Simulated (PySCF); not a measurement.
Molecule: `CCCBN`, C3H10BN.

Bonds (- single, = double, # triple, : aromatic): C1-C2, C2-C3, C3-B4, B4-N5. C1 carries H6, H7, H8; C2 carries H9, H10; C3 carries H11, H12; B4 carries H13; N5 carries H14, H15.

Frames of a GFN2-xTB Langevin trajectory at 400 K; GIAO PBE0/pcSseg-1 shieldings in PySCF 2.14, gas phase, non-relativistic; equivalent atoms averaged within each frame.

Shifts are taken against calculated references (same method and geometry level): 13C (σ = 186.93 ppm) and 1H (σ = 31.72 ppm) vs TMS; 11B (σ = 100.07 ppm) vs BF3·OEt2; NH3 for 15N (σ = 267.73 ppm). The references are static minima.

Problem. How do the shifts (ppm) fluctuate along the trajectory?

Solution. 
| time (fs) | C3 | C2 | C1 | B4 | N5 | H13 | H14/H15 | H11/H12 | H9/H10 | H6/H7/H8 |
| --- | --- | --- | --- | --- | --- | --- | --- | --- | --- | --- |
| optimised geometry | 27.3 | 20.3 | 19.9 | 40.7 | 111.8 | 5.09 | 4.25 | 0.90 | 1.20 | 1.07 |
| 250 | 33.1 | 16.9 | 15.1 | 39.7 | 116.3 | 4.97 | 4.56 | 1.88 | 0.74 | 0.57 |
| 425 | 40.9 | 20.0 | 24.4 | 32.3 | 105.1 | 5.18 | 4.57 | 2.86 | 1.32 | 1.59 |
| 625 | 40.1 | 20.7 | 19.2 | 45.9 | 119.2 | 6.05 | 5.55 | 1.56 | 1.73 | 1.18 |
| 800 | 25.4 | 24.4 | 23.2 | 43.5 | 123.2 | 5.98 | 4.30 | 0.53 | 1.44 | 1.60 |
| 1000 | 28.1 | 17.8 | 15.6 | 40.9 | 112.3 | 5.62 | 4.43 | 0.99 | 2.23 | 1.02 |
| mean of frames | 33.5 | 19.9 | 19.5 | 40.5 | 115.2 | 5.56 | 4.68 | 1.56 | 1.49 | 1.19 |
| standard deviation | 7.0 | 2.9 | 4.2 | 5.1 | 6.9 | 0.48 | 0.50 | 0.89 | 0.55 | 0.43 |

5 frames give an uncertainty of the mean of about the standard deviation over 2.2 at best, since frames this close in time may not be independent; classical motion lacks zero-point vibration, and the reference would need the same averaging.

Cost: 6 timed runs behind this (PBE0/pcSseg-1 NMR shielding; inputs of 15 atoms) took 24 to 27 s of wall time each (median 25 s), on one thread of AMD EPYC. The hosts were shared with other jobs, which can slow a run.
